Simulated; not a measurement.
Family: Si29H36 with surface Si-H replaced by Si-NH2. All species are isolated molecules in the gas phase. Each species was relaxed from one start; no search for lower structures was made at this level. All members: neutral, multiplicity 1. Level: PBE-D3(BJ)/def2-SVP.  The ionisation energy is E(N − 1 electrons) − E(N electrons) at the parent's geometry.

| species | k (number of NH2 groups) | vertical ionisation energy (Delta-SCF) (eV) |
|---|---|---|
| Si29H36 nanodot | 0 | 7.55 |
| Si29H35(NH2)1 nanodot, groups spread as far apart as possible | 1 | 7.27 |
| Si29H32(NH2)4 nanodot, groups spread as far apart as possible | 4 | 6.77 |
| Si29H30(NH2)6 nanodot, groups spread as far apart as possible | 6 | withheld |
| Si29H27(NH2)9 nanodot, groups spread as far apart as possible | 9 | 6.38 |
| Si29H24(NH2)12 nanodot, groups spread as far apart as possible | 12 | 6.12 |

Task: Fit vertical ionisation energy (Delta-SCF) = a + b·x to the 5 complete rows by least squares, with x = k, the number of NH2 groups. Give a, b and the rms residual, and predict the withheld value.

Result: Means of the 5 rows: x̄ = 5.2, ȳ = 6.818 eV. Σ(x − x̄)² = 106.8 and Σ(x − x̄)(y − ȳ) = -12.058, so b = -0.113 and a = ȳ − b·x̄ = 7.406 eV. The rms residual is 0.110 eV. At x = 6 the line gives 6.73 eV. The run for Si29H30(NH2)6 nanodot, groups spread as far apart as possible gave 6.55 eV, so the line is off by 0.18 eV, within twice the rms residual.

Codes: unnamed code.
